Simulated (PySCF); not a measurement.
RuCp(CO)2Br, C7H5BrO2Ru (singlet state).
SMILES: `[O+]#[C-]->[Ru+]1234([Br])(<-[C-]#[O+])<-[cH]5[cH]->1[cH]->2[cH-]->3[cH]->45`

The closed-shell ground state was solved at several levels (PySCF, density fitting, gas phase). Geometry: PBE0-D3(BJ)/def2-SVP; no solvent, vibrations or thermal averaging. Atoms past krypton carry effective core potentials; spin–orbit coupling is left out.

| level | basis functions | total energy (Eh) | HOMO (eV) | LUMO (eV) | gap (eV) | dipole (D) |
| --- | --- | --- | --- | --- | --- | --- |
| B3LYP/pcSseg-1 (def2-TZVP on Ru) | 259 | -3089.1447 | -6.18 | -1.93 | 4.25 | 5.68 |
| PBE0/pcSseg-1 (def2-TZVP on Ru) | 259 | -3088.3004 | -6.44 | -1.74 | 4.70 | 5.77 |

(1) What might PBE0/def2-SVPD (301 basis functions) give for the same quantities?

(2) How far do the dipole and the HOMO energy spread over the levels?

## Answers

(1) Total energy -3087.9973 Eh, HOMO -6.51 eV, LUMO -1.81 eV, gap 4.70 eV, dipole 5.93 D.

(2) The dipole runs from 5.68 to 5.93 D (mean 5.80 D) and the HOMO from -6.51 to -6.18 eV.

Wall times with 16 atoms in the input: B3LYP/pcSseg-1 Ru:def2-TZVP NMR shielding, 2.2 min; PBE0/pcSseg-1 Ru:def2-TZVP NMR shielding, 2.9 min; TDDFT PBE0/def2-SVPD, 13 min. They ran on one thread of AMD EPYC. The times give a sense of scale, and aren't a controlled comparison. The hosts were shared with other jobs, which can slow a run.
